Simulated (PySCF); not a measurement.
# Adding and removing an electron: MgAt

UHF-SCS-MP2; basis Mg def2-SVPD, At def2-SVPD with ECP60; scalar-relativistic core potentials; PySCF 2.14. Neutral (UHF): doublet (σ ↑), Re = 2.728 Å, ωe = 279 cm⁻¹, De = 1.87 eV.

MgAt⁺ (RHF): singlet (closed shell), Re = 2.600 Å, ωe = 335 cm⁻¹. The energies at the minima are -461.07289 hartree for MgAt and -460.80638 for MgAt⁺.

Work out the adiabatic ionisation energy, without and with harmonic zero-point energies (1 hartree = 27.2114 eV, 1 eV = 8065.5 cm⁻¹), and the change of the bond length.

At SCS-MP2: 0.26651 hartree = 7.252 eV between the minima; the zero-point term (335.0 − 279.0)/2 cm⁻¹ = +0.003 eV makes it 7.256 eV. Re changes by -12.8 pm against the neutral. The electron leaves a σ orbital, and the shorter bond of the ion fits an antibonding orbital, or a change in how ionic the bond is.

MgAt⁻ (RHF): singlet (closed shell), Re = 3.119 Å, ωe = 135 cm⁻¹. The energies at the minima are -461.07289 hartree for MgAt and -461.13214 for MgAt⁻.

Work out the adiabatic electron affinity, without and with harmonic zero-point energies (1 hartree = 27.2114 eV, 1 eV = 8065.5 cm⁻¹), and the change of the bond length.

At SCS-MP2: 0.05925 hartree = 1.612 eV between the minima; the zero-point term (279.0 − 135.0)/2 cm⁻¹ = +0.009 eV makes it 1.621 eV. Re changes by +39.1 pm against the neutral. The electron enters a σ orbital, and the ion is left as a loose complex of an ion and an atom.

Correlated steps freeze 5 core orbitals. Correlated levels converge slowly with the basis: in double zeta they bind strong bonds too weakly, by up to about 1 eV, and carry superposition errors of some tenths. Spin–orbit coupling is left out, which matters for elements this heavy, above all for dissociation energies. States were picked by a PBE0 search and need not be the measured ground states.

Neutral and ion stand on different kinds of reference determinant, which adds to the error of the difference.
